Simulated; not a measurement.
Consider the cleavage of the Si–Si bond: `C=C(S)[SiH2][SiH3]` + `[OH][Ga]([OH])[Br]` → `[OH][Ga]([Br])[O][SiH3]` + `C=C([SiH3])S`.

Gas-phase electronic energies from the program, PBE0-D4/def2-TZVP geometries. CCSD(T)/CBS adds triple-zeta CCSD(T) − MP2 to the extrapolated MP2 energy (def2 sets, frozen cores). Functionals use def2-TZVPP. B3LYP here is the variant with VWN-RPA as its local correlation; programs differ in this. For Br, Ga outer-core shells are correlated without core-valence functions, which leaves a few kJ/mol of doubt a bond. Scalar relativity is left out up to krypton. One conformer a species, not always the lowest.

```
             level  ΔE (kJ/mol)  difference from CCSD(T)/CBS
            PBE-D4        -67.1                         28.3
         r2SCAN-D4        -87.3                          8.1
           PBE0-D4        -76.8                         18.6
           ωB97X-V        -93.3                          2.1
           ωB97M-V        -97.4                         -2.0
               PBE        -68.6                         26.8
            r2SCAN        -87.9                          7.5
              PBE0        -78.3                         17.1
             B3LYP        -96.8                         -1.4
     HF/def2-TZVPP       -127.2                        -31.8
    MP2/def2-TZVPP       -102.7                         -7.3
CCSD(T)/def2-TZVPP        -97.1                         -1.7
     HF/def2-QZVPP       -129.5                        -34.1
SCS-MP2/def2-QZVPP       -108.4                        -13.0
      HF/CBS(def2)       -129.8                        -34.4
    CCSD/CBS(def2)        -99.6                         -4.2
       CCSD(T)/CBS        -95.4                            0
```

Largest T1 diagnostic among the species: 0.013.

From PBE to PBE0 (25 % exact exchange), in def2-TZVPP and without D4, ΔE moves by −9.7 kJ/mol. In def2-TZVPP, CCSD(T) changes the Hartree–Fock value by +30.1 kJ/mol (the triples alone add +4.2 kJ/mol) and MP2 changes it by +24.5 kJ/mol.

CCSD(T)/CBS has its own doubt, a few kJ/mol and more with outer-core shells, so smaller differences from it don't rank the levels.

Wall times of runs on species here (6 to 13 atoms): PBE-D4/def2-TZVPP single point (4 runs), 0.7 to 4.4 s each on 2 to 4 threads; wB97X-V/def2-TZVPP single point (4 runs), 1.9 to 16 s each on 2 to 4 threads; MP2/def2-QZVPP single point (4 runs), 3.9 to 46 s each on 2 to 4 threads, plus one NVIDIA H100 GPU for one of the runs; CCSD(T)/def2-TZVPP single point (4 runs), 3.8 s to 4.7 min each on 2 to 4 threads, plus one NVIDIA H100 GPU for one of the runs. They ran on various AMD EPYC and Arm Neoverse processors. The hosts and some GPUs were shared with other jobs. The program was a development build.
